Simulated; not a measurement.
Program: an electronic-structure code.

Input file:

```yaml
crystal:
  lattice:
    - [8.004449, 0.0, 0.0]
    - [4.002224, 6.932056, 0.0]
    - [0.0, 0.0, 20.174753]
  atoms:
    - { symbol: H, position: [0.1666667, 0.1666667, 0.0495669] }
    - { symbol: H, position: [0.6666667, 0.1666667, 0.0495669] }
    - { symbol: H, position: [0.1666667, 0.6666667, 0.0495669] }
    - { symbol: H, position: [0.6666667, 0.6666667, 0.0495669] }
    - { symbol: Ge, position: [0.1666667, 0.1666667, 0.1263956] }
    - { symbol: Ge, position: [0.6666667, 0.1666667, 0.1263956] }
    - { symbol: Ge, position: [0.1666667, 0.6666667, 0.1263956] }
    - { symbol: Ge, position: [0.6666667, 0.6666667, 0.1263956] }
    - { symbol: Ge, position: [-0.16707894, 0.33283858, 0.16735489] }
    - { symbol: Ge, position: [0.33225214, 0.33404829, 0.16462223] }
    - { symbol: Ge, position: [-0.17077667, 0.83553585, 0.16933073] }
    - { symbol: Ge, position: [0.33158725, 0.83339115, 0.1663683] }
    - { symbol: Ge, position: [-0.14437442, 0.30718223, 0.28829874] }
    - { symbol: Ge, position: [0.3477499, 0.33007312, 0.28550518] }
    - { symbol: Ge, position: [-0.12157689, 0.82529202, 0.29311582] }
    - { symbol: Ge, position: [0.32776249, 0.83178257, 0.28830303] }
    - { symbol: Ge, position: [0.01568767, 0.00122804, 0.35600121] }
    - { symbol: Ge, position: [0.52765498, -0.01980769, 0.29483638] }
    - { symbol: Ge, position: [0.01209263, 0.48576541, 0.32549661] }
    - { symbol: Ge, position: [0.51661511, 0.49455894, 0.32499646] }
    - { symbol: H, position: [0.02390984, 0.48027236, 0.40256974] }
    - { symbol: H, position: [0.50376691, 0.49373159, 0.40193408] }
    - { symbol: "N", position: [0.52513743, 0.05762377, 0.45266503] }
    - { symbol: "N", position: [0.59771206, 0.11550557, 0.48382989] }
basis:
  ecutwfc: 420.0
kpoints:
  mp_grid: { grid: [2, 2, 1] }
hamiltonian:
  xc: pbe
  dispersion: d3bj
  pseudopotentials: { kind: paw, paw: { folder: soft_1 } }
scf:
  occupations: { method: gaussian, width: 0.05 }
  lower_state_search: "off"
  max_iter: 73
neb:
  images: 5
  f_tol: 0.05
  initial_path: idpp
  max_iterations: 8
  constraints: [{ sites: [0, 1, 2, 3, 4, 5, 6, 7] }]
  final_atoms:
    - { symbol: "N", position: [0.46335635, -0.28509394, 0.34253355] }
    - { symbol: "N", position: [0.40669795, 0.05331824, 0.30960376] }
    - { symbol: H, position: [0.57696796, 0.38127791, 0.4149919] }
    - { symbol: H, position: [-0.00392812, 0.49629089, 0.40199669] }
    - { symbol: Ge, position: [0.53856957, 0.452447, 0.34173663] }
    - { symbol: Ge, position: [-0.00854387, 0.49618566, 0.32489588] }
    - { symbol: Ge, position: [0.56125926, -0.12988355, 0.37817924] }
    - { symbol: Ge, position: [-0.00927497, 0.00486341, 0.35612188] }
    - { symbol: Ge, position: [0.28459411, 0.90382505, 0.28440707] }
    - { symbol: Ge, position: [-0.1221761, 0.82603125, 0.28681972] }
    - { symbol: Ge, position: [0.33500757, 0.31288073, 0.2894536] }
    - { symbol: Ge, position: [-0.15103387, 0.30496016, 0.28610133] }
    - { symbol: Ge, position: [0.33173684, 0.83479991, 0.16534845] }
    - { symbol: Ge, position: [-0.16917082, 0.83489344, 0.16660395] }
    - { symbol: Ge, position: [0.33338736, 0.33301358, 0.16737302] }
    - { symbol: Ge, position: [-0.1673358, 0.33238421, 0.16608985] }
    - { symbol: Ge, position: [0.66666668, 0.66666666, 0.1263956] }
    - { symbol: Ge, position: [0.16666669, 0.66666666, 0.1263956] }
    - { symbol: Ge, position: [0.66666666, 0.16666667, 0.1263956] }
    - { symbol: Ge, position: [0.16666667, 0.16666667, 0.1263956] }
    - { symbol: H, position: [0.66666668, 0.66666666, 0.0495669] }
    - { symbol: H, position: [0.16666669, 0.66666666, 0.0495669] }
    - { symbol: H, position: [0.66666666, 0.16666667, 0.0495669] }
    - { symbol: H, position: [0.16666667, 0.16666667, 0.0495669] }
  order_check: true
```

Launched with:

```bash
$ dft run input.yaml --threads 4 --pin off --max-ram 10240MiB --backend cpu --events-out ev --progress --plain --runs-dir out
```

Problem. Does this input run?

Solution. The input was rejected before any iteration.

```
Error: 22 input errors — fix all and re-run
  1. invalid value for `neb.final_atoms`: atom 0 is N but atom 0 of crystal.atoms is H — the final endpoint must list the same atoms in the same order
  2. invalid value for `neb.final_atoms`: atom 1 is N but atom 1 of crystal.atoms is H — the final endpoint must list the same atoms in the same order
  3. invalid value for `neb.final_atoms`: atom 2 component x is constrained but differs between the endpoints (Δ = 2.142e0 Å) — what is held must be identical in both
  4. invalid value for `neb.final_atoms`: atom 2 component y is constrained but differs between the endpoints (Δ = -1.978e0 Å) — what is held must be identical in both
  5. invalid value for `neb.final_atoms`: atom 2 component z is constrained but differs between the endpoints (Δ = 7.372e0 Å) — what is held must be identical in both
  6. invalid value for `neb.final_atoms`: atom 3 component x is constrained but differs between the endpoints (Δ = -6.050e0 Å) — what is held must be identical in both
  7. invalid value for `neb.final_atoms`: atom 3 component y is constrained but differs between the endpoints (Δ = -1.181e0 Å) — what is held must be identical in both
[...]
 20. invalid value for `neb.final_atoms`: atom 7 component z is constrained but differs between the endpoints (Δ = 4.635e0 Å) — what is held must be identical in both
 21. invalid value for `neb.final_atoms`: atom 22 is H but atom 22 of crystal.atoms is N — the final endpoint must list the same atoms in the same order
 22. invalid value for `neb.final_atoms`: atom 23 is H but atom 23 of crystal.atoms is N — the final endpoint must list the same atoms in the same order
```

Time and hardware: the PBE-D3(BJ) path search behind this (24 atoms in its input) lasted 0.03 s of wall time on 4 threads of Arm Neoverse V1. The host was shared with other jobs. The program was a development build.
